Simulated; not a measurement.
Results of a calculation; reference values are marked as such.
Task: Excited configurations of Lr16+: one electron is placed in a higher orbital outside [Hg] 5f6. The ground configuration is [Hg] 5f7. Level of theory: Dirac Kohn-Sham, PBE, spin-unpolarised, spherical densities, finite nucleus; open shells fill j = l - 1/2 first; Fermi nuclear charge, rms radius 5.95 fm (estimated from 0.836 A^(1/3) + 0.57 fm) (a radial shooting solver on a logarithmic mesh with Libxc functionals). Excitation = E - E(ground); binding = E(ion) - E, where the ion is the core of charge +17; n* = 17/sqrt(2 binding) in atomic units. These energies are relativistic, and a one-electron ion of charge +17 with no core already has n* below n in this formula (Dirac formula, point nucleus: 6p1/2 5.993, 6d3/2 5.997, 6f5/2 5.998, 7s1/2 6.993, 7p1/2 6.993, 7d3/2 6.997, 7f5/2 6.998). The quantum defect is therefore taken as that value minus n*, so that it holds no relativistic shift of the bare ion.

| outer orbital | excitation (eV) | binding (eV) | n* | quantum defect | eigenvalue (eV) | <r> (bohr) |
|---|---|---|---|---|---|---|
| 6p1/2 | -7.343 | 327.02 | 3.468 | 2.526 | -316.52 | 1.069 |
| 6d3/2 | 76.118 | 243.56 | 4.018 | 1.979 | -235.03 | 1.317 |
| 7s1/2 | 112.97 | 206.71 | 4.361 | 2.632 | -200.37 | 1.719 |
| 7p1/2 | 128.16 | 191.52 | 4.531 | 2.462 | -185.59 | 1.802 |
| 7d3/2 | 166.60 | 153.08 | 5.068 | 1.929 | -148.57 | 2.149 |
| 7f5/2 | 196.92 | 122.76 | 5.660 | 1.339 | -119.02 | 2.526 |

Estimate the row for 6f5/2.

Result: excitation (eV) 136.73; binding (eV) 182.95; n* 4.636; quantum defect 1.362; eigenvalue (eV) -175.94; <r> (bohr) 1.590. The Delta-SCF ionisation energy is 319.68 eV (NIST Atomic Spectra Database: 344 eV, theoretical). Self-interaction in the functional shifts the binding energies and quantum defects, so they are the method's values and not measured ones. Spin polarisation and multiplet splitting are left out, so open shells lie too high by an amount that depends on their filling. A negative excitation energy means that this level of theory puts the configuration below the NIST ground configuration.

Beside tabulated values, note that spin-unpolarised runs miss the spin-polarisation part of the exchange energy of open shells.

Run times: 9 timed runs behind this took 0.17 to 0.2 s of wall time each (median 0.18 s), on one thread (processor not recorded).
